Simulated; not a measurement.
Species: U29+. Configuration: [Kr] 4d10 4f14 5s2 5p1. All-electron calculation, scalar-relativistic Kohn-Sham, PBEsol, spin-polarised, spherical densities, finite nucleus; open shells are filled with parallel spins first (spin-orbit coupling, left out, can overturn this in heavy ions); Fermi nuclear charge, rms radius 5.8571 fm. Program: a radial shooting solver on a logarithmic mesh with Libxc functionals.

Unscreened Slater integrals over Kohn-Sham orbitals (hartree). They are taken over the spin-up orbitals.

integral     value
F0(5p,5p)   1.3431
F2(5p,5p)  0.72344
F0(5p,5s)   1.3936
G1(5p,5s)  0.93112
F0(5p,4f)   1.6349
F2(5p,4f)  0.54739
G2(5p,4f)  0.16920
G4(5p,4f)  0.15892
F0(5p,4d)   1.6280
F2(5p,4d)  0.55977
G1(5p,4d)  0.15910
G3(5p,4d)  0.16291
F0(5s,5s)   1.4539
F0(5s,4f)   1.7399
G3(5s,4f)  0.20552
F0(5s,4d)   1.7320
G2(5s,4d)  0.20818
F0(4f,4f)   2.6495
F2(4f,4f)   1.3791
F4(4f,4f)  0.89360
F6(4f,4f)  0.65168
F0(4f,4d)   2.5812
F2(4f,4d)   1.2880
F4(4f,4d)  0.83612
G1(4f,4d)   1.3967
G3(4f,4d)  0.93553
G5(4f,4d)  0.67889
F0(4d,4d)   2.5537
F2(4d,4d)   1.3036
F4(4d,4d)  0.88151

Derived for the open shells (J is the average intra-shell exchange parameter used in DFT+U). 5p: J = F2/5 = 0.1447 hartree.

Time and hardware: the calculation behind this took 0.25 s of wall time on one thread (processor not recorded).
